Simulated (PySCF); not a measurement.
C₂H₂N₂O₂Sn, singlet, at a GFN2-xTB geometry (such geometries of metal compounds can be far from the true shape) (all electrons, no relativity).

Input for PySCF:
```python
from pyscf import gto, scf, mcscf, mrpt
import numpy

mol = gto.M(
    atom='''
Sn   -0.066072   -0.833625   -0.415497
N    -1.496274    0.495639   -0.211225
C    -2.149099    1.447200    0.080099
O    -2.825558    2.346236    0.331749
N     1.530609   -0.062443    0.427139
C     2.315460    0.651756    0.966068
O     3.114575    1.300250    1.485743
H     0.243073   -0.961894   -2.031767
H    -0.490104   -2.154861    0.478306
''',
    basis='sto-3g',
    charge=0,
    spin=0,
    verbose=3,
)

mf = scf.RHF(mol)
mf.kernel()
mc = mcscf.CASCI(mf, 4, 4)
mc.fix_spin_(ss=0.0)
mc.kernel()
occ = numpy.linalg.eigvalsh(mc.fcisolver.make_rdm1(mc.ci, mc.ncas, mc.nelecas))[::-1]
ss = mc.fcisolver.spin_square(mc.ci, mc.ncas, mc.nelecas)[0]
print('natural occupations', occ.round(4), ' <S^2>', round(ss, 4))
e2 = mrpt.NEVPT(mc).kernel()
print('E(NEVPT2) = %.10f' % (mc.e_tot + e2))
```

Question: What does this run give for the nuclear repulsion energy, NEVPT2 correction, SCF-reference Mulliken (on the basis functions themselves) charges in atom order, number of basis functions, SCF-reference dipole moment, natural occupations of the active orbitals?

Answer: 
```json
{
 "nuclear_repulsion_energy": "589.9825 Eh",
 "NEVPT2 correction": "-0.4182 Eh",
 "SCF-reference Mulliken (on the basis functions themselves) charges in atom order": "Sn1 1.35, N2 -0.59, C3 0.37, O4 -0.28, N5 -0.59, C6 0.37, O7 -0.28, H8 -0.18, H9 -0.18",
 "number_of_basis_functions": "59",
 "SCF-reference dipole moment": "4.37 D",
 "natural_occupations_of_the_active_orbitals": "2.00, 2.00, 0.00, 0.00"
}
```
